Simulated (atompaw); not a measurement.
## zinc: PAW (atompaw) pseudisation with PBE, scalar-relativistic reference atom.

atompaw 4.2.0.5 input, output lines left out:

```
Zn 30
GGA-PBE scalarrelativistic loggrid 1500 logderivrange -11 5 401
4 4 3 0 0 0
4 1 0
0 0 0
c
c
v
v
c
v
v
v
2
1.35 1.05 1.20 1.05
n
n
y
-0.2
n
custom polynom vanderbiltortho sinc
bessel
0.95
0.95
1.15
1.35
1.35
1.35
```

Results:

* Cutoffs needed: 100 Ry and 160 Ry (the cutoffs (Ry, on a coarse ladder) from which the occupation-weighted sum of valence levels, in a spherical-Bessel basis at the reference potential, stays within 10 and 1 mRy of its value at 400 Ry)
* Ghost test: no extra level below or beside the all-electron valence levels (s, p, d, f tested) (spherical-Bessel basis up to 400 Ry, 20 bohr box)
* Lowest eigenvalue of the overlap operator: 0.55 (s channel)
* Overlap eigenvalues printed by atompaw (projector basis): 0.434, 0.535, 1.24, 49.4, 2e+03, 5.89e+03
* Share of each valence orbital outside the PAW sphere: 3s 2 %, 4s 93 %, 3p 3 %, 4p 98 %, 3d 16 %

Generation and tests took about 5.9 s on one core of a shared server CPU.
